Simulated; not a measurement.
All-electron atom: Yb3+ in [Xe] 4f12 6p1 (not the ground configuration).

All-electron calculation, scalar-relativistic Kohn-Sham, HCTH/407, spin-polarised, spherical densities, finite nucleus; open shells are filled with parallel spins first (spin-orbit coupling, left out, can overturn this in heavy ions); Fermi nuclear charge, rms radius 5.3108 fm. Program: a radial shooting solver on a logarithmic mesh with Libxc functionals.

Energy parts (eV):
part                      energy
total                 -382701.20
kinetic                416899.92
electron-nucleus      -938841.33
Hartree                147396.01
exchange-correlation    -8155.81

Orbitals (lengths in bohr, moments of r in powers of bohr):
| orbital | occ. | eigenvalue (eV) | <r^2> |
|---|---|---|---|
| 1s up | 1 | -61257.51 | 0.0005304 |
| 1s down | 1 | -61257.49 | 0.0005304 |
| 2s up | 1 | -10428.54 | 0.008214 |
| 2s down | 1 | -10428.49 | 0.008214 |
| 2p up | 3 | -9202.473 | 0.006713 |
| 2p down | 3 | -9202.423 | 0.006713 |
| 3s up | 1 | -2390.980 | 0.05370 |
| 3s down | 1 | -2389.823 | 0.05367 |
| 3p up | 3 | -2021.062 | 0.05418 |
| 3p down | 3 | -2019.901 | 0.05414 |
| 3d up | 5 | -1570.019 | 0.04504 |
| 3d down | 5 | -1569.127 | 0.04500 |
| 4s up | 1 | -510.5079 | 0.2675 |
| 4s down | 1 | -508.2744 | 0.2676 |
| 4p up | 3 | -388.6131 | 0.3032 |
| 4p down | 3 | -386.4209 | 0.3034 |
| 4d up | 5 | -227.9238 | 0.3576 |
| 4d down | 5 | -225.7558 | 0.3582 |
| 4f up | 7 | -50.5796 | 0.6027 |
| 4f down | 5 | -48.5491 | 0.6191 |
| 5s up | 1 | -95.9123 | 1.502 |
| 5s down | 1 | -94.8578 | 1.520 |
| 5p up | 3 | -65.7765 | 2.011 |
| 5p down | 3 | -65.0822 | 2.050 |
| 6p up | 1 | -21.2998 | 12.26 |
| 6p down | 0 | -18.1742 | 7.619 |

The highest occupied level is 6p up at -21.300 eV. Spin moment in Bohr magnetons: 3. The density falls to 0.001 e/bohr^3 at r = 4.24 bohr. The spin density at the nucleus is 1.715 e/bohr^3 (1s -0.181, 2s -0.797, 3s -9.632, 4s 3.209, 5s 9.116). The electron density at the nucleus is 1.084e+06 e/bohr^3 (large components only).

The run behind this needed 0.29 s (wall time) on one thread (processor not recorded).
